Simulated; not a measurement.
Input (B3LYP-D3(BJ)/def2-TZVP):

Input:
```yaml
crystal:
  periodic: [false, false, false]
  atoms:
    - {symbol: W, position_ang: [-0.00000000, -0.00000000, -0.19895069]}
    - {symbol: F, position_ang: [0.00000000, 0.00000000, 1.63581682]}
basis:
  gaussian:
    orbitals: def2-TZVP
hamiltonian:
  xc: b3lyp
  dispersion: d3bj
magnetization: {spin_polarized: true, initial_magnetization: 3}
phonons: {temperatures: {t_min: 298.15, t_max: 298.15, t_step: 100}}
```

Output:

```
Functional definition: B3LYP
integrals: 0.01 GiB planned
549 factors; their error is unknown
mean field: 0.20 GiB planned
mean field evaluation 1: about -4539.7891 eV, gradient 2.3e1 eV
mean field evaluation 2: about -4527.9025 eV, gradient 6.7e1 eV
mean field evaluation 4: about -4541.6244 eV, gradient 2.6e0 eV
mean field evaluation 8: about -4541.6829 eV, gradient 1.1e-1 eV
mean field evaluation 16: about -4541.6833 eV, gradient 1.7e-4 eV
mean field evaluation 32: about -4541.6884 eV, gradient 2.9e-5 eV
mean field -4541.68844166 eV, -166.9039717639 hartree, gradient 9.5e-6 eV, S^2 3.933662; 7 other end points of the search recorded, 0 dependent functions left out
the calculation of the forces begins
reference -4541.68861943 eV, -166.9039782970 hartree; 13, 10 occupied and 58, 61 virtual orbitals, 549 factors
these checks for a lower state are left out or cut short: stability, starts, cluster_reference, orbital_swaps, neighbouring_geometries, increment
integrals: 0.01 GiB planned
549 factors; their error is unknown
mean field: 0.20 GiB planned
mean field evaluation 64: about -4541.6884 eV, gradient 6.3e-2 eV
mean field -4541.68844166 eV, -166.9039717639 hartree, gradient 1.1e-6 eV, S^2 3.933664; 0 other end points of the search recorded, 0 dependent functions left out
the calculation of the forces begins
reference -4541.68861943 eV, -166.9039782969 hartree; 13, 10 occupied and 58, 61 virtual orbitals, 549 factors
these checks for a lower state are left out or cut short: stability, starts, cluster_reference, orbital_swaps, neighbouring_geometries, increment
integrals: 0.01 GiB planned
549 factors; their error is unknown
mean field: 0.20 GiB planned
mean field -4541.68844166 eV, -166.9039717639 hartree, gradient 2.6e-6 eV, S^2 3.933664; 0 other end points of the search recorded, 0 dependent functions left out
the calculation of the forces begins
reference -4541.68861943 eV, -166.9039782969 hartree; 13, 10 occupied and 58, 61 virtual orbitals, 549 factors
these checks for a lower state are left out or cut short: stability, starts, cluster_reference, orbital_swaps, neighbouring_geometries, increment
integrals: 0.01 GiB planned
549 factors; their error is unknown
mean field: 0.20 GiB planned
mean field -4541.68844166 eV, -166.9039717639 hartree, gradient 2.1e-6 eV, S^2 3.933664; 0 other end points of the search recorded, 0 dependent functions left out
the calculation of the forces begins
reference -4541.68861943 eV, -166.9039782969 hartree; 13, 10 occupied and 58, 61 virtual orbitals, 549 factors
these checks for a lower state are left out or cut short: stability, starts, cluster_reference, orbital_swaps, neighbouring_geometries, increment
integrals: 0.01 GiB planned
549 factors; their error is unknown
mean field: 0.20 GiB planned
mean field evaluation 96: about -4541.6884 eV, gradient 2.7e-6 eV
mean field -4541.68844166 eV, -166.9039717639 hartree, gradient 2.1e-6 eV, S^2 3.933664; 0 other end points of the search recorded, 0 dependent functions left out
the calculation of the forces begins
reference -4541.68861943 eV, -166.9039782969 hartree; 13, 10 occupied and 58, 61 virtual orbitals, 549 factors
these checks for a lower state are left out or cut short: stability, starts, cluster_reference, orbital_swaps, neighbouring_geometries, increment
integrals: 0.01 GiB planned
549 factors; their error is unknown
mean field: 0.20 GiB planned
mean field -4541.68835822 eV, -166.9039686978 hartree, gradient 1.3e-6 eV, S^2 3.926484; 0 other end points of the search recorded, 0 dependent functions left out
the calculation of the forces begins
reference -4541.68853598 eV, -166.9039752302 hartree; 13, 10 occupied and 58, 61 virtual orbitals, 549 factors
these checks for a lower state are left out or cut short: stability, starts, cluster_reference, orbital_swaps, neighbouring_geometries, increment
integrals: 0.01 GiB planned
549 factors; their error is unknown
mean field: 0.20 GiB planned
mean field -4541.68835822 eV, -166.9039686976 hartree, gradient 2.2e-6 eV, S^2 3.940742; 0 other end points of the search recorded, 0 dependent functions left out
the calculation of the forces begins
reference -4541.68853601 eV, -166.9039752313 hartree; 13, 10 occupied and 58, 61 virtual orbitals, 549 factors
these checks for a lower state are left out or cut short: stability, starts, cluster_reference, orbital_swaps, neighbouring_geometries, increment
integrals: 0.01 GiB planned
549 factors; their error is unknown
mean field: 0.20 GiB planned
mean field evaluation 128: about -4541.6884 eV, gradient 2.6e-6 eV
mean field -4541.68844166 eV, -166.9039717639 hartree, gradient 2.6e-6 eV, S^2 3.933664; 0 other end points of the search recorded, 0 dependent functions left out
the calculation of the forces begins
reference -4541.68861943 eV, -166.9039782969 hartree; 13, 10 occupied and 58, 61 virtual orbitals, 549 factors
these checks for a lower state are left out or cut short: stability, starts, cluster_reference, orbital_swaps, neighbouring_geometries, increment
integrals: 0.01 GiB planned
549 factors; their error is unknown
mean field: 0.20 GiB planned
mean field -4541.68844166 eV, -166.9039717639 hartree, gradient 1.1e-6 eV, S^2 3.933664; 0 other end points of the search recorded, 0 dependent functions left out
the calculation of the forces begins
reference -4541.68861943 eV, -166.9039782969 hartree; 13, 10 occupied and 58, 61 virtual orbitals, 549 factors
these checks for a lower state are left out or cut short: stability, starts, cluster_reference, orbital_swaps, neighbouring_geometries, increment
integrals: 0.01 GiB planned
549 factors; their error is unknown
mean field: 0.20 GiB planned
mean field -4541.68844166 eV, -166.9039717639 hartree, gradient 2.1e-6 eV, S^2 3.933664; 0 other end points of the search recorded, 0 dependent functions left out
the calculation of the forces begins
reference -4541.68861943 eV, -166.9039782969 hartree; 13, 10 occupied and 58, 61 virtual orbitals, 549 factors
these checks for a lower state are left out or cut short: stability, starts, cluster_reference, orbital_swaps, neighbouring_geometries, increment
integrals: 0.01 GiB planned
549 factors; their error is unknown
mean field: 0.20 GiB planned
mean field -4541.68844166 eV, -166.9039717639 hartree, gradient 2.1e-6 eV, S^2 3.933664; 0 other end points of the search recorded, 0 dependent functions left out
the calculation of the forces begins
reference -4541.68861943 eV, -166.9039782969 hartree; 13, 10 occupied and 58, 61 virtual orbitals, 549 factors
these checks for a lower state are left out or cut short: stability, starts, cluster_reference, orbital_swaps, neighbouring_geometries, increment
integrals: 0.01 GiB planned
549 factors; their error is unknown
mean field: 0.20 GiB planned
mean field evaluation 160: about -4541.6883 eV, gradient 6.3e-2 eV
mean field -4541.68835822 eV, -166.9039686976 hartree, gradient 2.2e-6 eV, S^2 3.940742; 0 other end points of the search recorded, 0 dependent functions left out
the calculation of the forces begins
reference -4541.68853601 eV, -166.9039752313 hartree; 13, 10 occupied and 58, 61 virtual orbitals, 549 factors
these checks for a lower state are left out or cut short: stability, starts, cluster_reference, orbital_swaps, neighbouring_geometries, increment
integrals: 0.01 GiB planned
549 factors; their error is unknown
mean field: 0.20 GiB planned
mean field -4541.68835822 eV, -166.9039686978 hartree, gradient 1.3e-6 eV, S^2 3.926484; 0 other end points of the search recorded, 0 dependent functions left out
the calculation of the forces begins
reference -4541.68853598 eV, -166.9039752302 hartree; 13, 10 occupied and 58, 61 virtual orbitals, 549 factors
Total energy: -4541.71769302 eV, -166.9050467317 hartree
Atom 0 at    -0.000000    -0.000000    -0.198951 Å, force     0.000001     0.000000     0.000148 eV/Å
Atom 1 at     0.000000     0.000000     1.635817 Å, force    -0.000001    -0.000000    -0.000148 eV/Å
Dipole moment:     0.033685     0.000000    -0.379410 e Å
Vibrations: 649.33 cm⁻¹, zero-point energy 0.040253 eV
```

The spin state was set by rule; other spins were not relaxed.

The determinant is spin-contaminated: <S^2> is 3.93 against 3.75 for a pure state. It also breaks the molecule's axial symmetry: the dipole's x component, across the bond, would be zero for an axially symmetric density.
